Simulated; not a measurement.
An input meant for (LiCCH)2 ring (C4H2Li2) (charge 0, singlet).

```yaml
crystal:
  periodic: [false, false, false]
  atoms:
    - {symbol: Li, position_ang: [0.599297, 0.371340, -0.987791]}
    - {symbol: C, position_ang: [1.256049, 0.445971, 0.991972]}
    - {symbol: C, position_ang: [2.389057, 0.931806, 1.063335]}
    - {symbol: Li, position_ang: [-0.601840, -0.365175, 0.987311]}
    - {symbol: C, position_ang: [-1.257115, -0.443311, -0.993235]}
    - {symbol: C, position_ang: [-2.388096, -0.934106, -1.063238]}
    - {symbol: H, position_ang: [3.376466, 1.350418, 1.171410]}
    - {symbol: H, position_ang: [-3.373817, -1.356933, -1.169763]}
basis:
  gaussian: {orbitals: cc-pVDZ, fitting: {mean_field: def2-universal-jkfit}}
hamiltonian: {xc: {name: HF}}
correlation: {method: mp2, frozen_orbitals: {Li: 0}}
scf: {lower_state_search: off}
```

```sh
$ dft run in.yaml --threads 4 --pin off --events-out ev --progress --plain --max-ram 3916MiB
```

It prints (some lines left out):

```
Functional definition: HF
Error: "frozen_orbitals" has no count for C
```

Question: Something in this input is off. What?

Answer: Frozen orbitals are typed for one element alone, and the program wants a count for each (the count typed has to fit that element's core, too). The input was rejected before any iteration.

Time and hardware: the run behind this (8 atoms in its input) lasted 0.05 s of wall time on 4 threads of Arm Neoverse V2. The host was shared, and the program was a development build.
